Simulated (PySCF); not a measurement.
Predicted microwave data (PBE0/pcSseg-1 in PySCF (dipole) on a GFN2-xTB geometry, gas phase) for one isomer of C4H9F3Si2:

| Quantity | Value |
| --- | --- |
| Rotational constants | A = 2304, B = 522.4, C = 480.5 MHz |
| Dipole components | \|μa\| = 2.30 D, \|μb\| = 2.18 D, \|μc\| = 0.43 D |
| Inertial defect | -135.03 u·Å² |
| κ | -0.95 |

Question: Which structure is it? (One computed conformer of each.)
A. `C[Si@H]1C[Si@H](C(F)(F)F)C1`
B. `[CH3:1][Si@H:2]1[CH2:3][Si@@H:4]([C:5]([F:6])([F:7])[F:8])[CH2:9]1` with C1–Si2–C3–Si4 108°, Si2–C3–Si4–C5 -102°, C3–Si4–C9–Si2 -7°, C1–Si2–C9–Si4 -108°
C. `[F:1][C:2]([F:3])([F:4])[Si@H:5]1[CH2:6][CH2:7][CH2:8][SiH2:9]1` with C2–Si5–C6–C7 145°, Si5–C6–C7–C8 -53°, C6–C7–C8–Si9 53°, C7–C8–Si9–Si5 -26°
D. `[CH2:1]=[CH:2][SiH2:3][CH2:4][SiH2:5][C:6]([F:7])([F:8])[F:9]` with C1–C2–Si3–C4 -125°, C2–Si3–C4–Si5 -170°, Si3–C4–Si5–C6 -55°
E. `[F:1][C:2]([F:3])=[C:4]([F:5])[C@@H:6]([SiH3:7])[CH2:8][SiH3:9]` with C2–C4–C6–Si7 118°, C4–C6–C8–Si9 172°

Answer: D. It is C=C[SiH2]C[SiH2]C(F)(F)F, a near-prolate asymmetric top, point group C1. The candidates at the same level (rigid rotor, commonest isotopes):

| SMILES | A (MHz) | B (MHz) | C (MHz) | μa (D) | μb (D) | μc (D) | Δ (u·Å²) | point group | rotor |
| --- | --- | --- | --- | --- | --- | --- | --- | --- | --- |
| FC(F)=C(F)[C@@H]([SiH3])C[SiH3] | 1628 | 601.4 | 542.7 | 1.57 | 0.15 | 0.45 | -219.46 | C1 | asymmetric top |
| C=C[SiH2]C[SiH2]C(F)(F)F | 2304 | 522.4 | 480.5 | 2.30 | 2.18 | 0.43 | -135.03 | C1 | near-prolate asymmetric top |
| FC(F)(F)[Si@H]1CCC[SiH2]1 | 1963 | 750.0 | 653.6 | 3.06 | 0.50 | 0.51 | -158.01 | C1 | asymmetric top |
| C[Si@H]1C[Si@@H](C(F)(F)F)C1 | 1918 | 760.6 | 703.0 | 2.52 | 1.08 | 0.00 | -209.05 | Cs | near-prolate asymmetric top |
| C[Si@H]1C[Si@H](C(F)(F)F)C1 | 2590 | 617.1 | 606.5 | 3.30 | 0.00 | 1.23 | -180.86 | Cs | near-prolate asymmetric top |

`FC(F)(F)[Si@H]1CCC[SiH2]1` has B 44 % too high; `C[Si@H]1C[Si@@H](C(F)(F)F)C1` has C 46 % too high; `FC(F)=C(F)[C@@H]([SiH3])C[SiH3]` has A 29 % too low; `C[Si@H]1C[Si@H](C(F)(F)F)C1` has C 26 % too high. No structure here is proved a minimum.

Time and hardware: 5 timed runs behind this (PBE0/pcSseg-1 NMR shielding; inputs of 18 atoms) took 36 s to 2.7 min of wall time each (median 2.1 min), on one thread of Intel Xeon Platinum 8488C or Intel Xeon at 2.5 GHz. The hosts were shared with other jobs, which can slow a run.
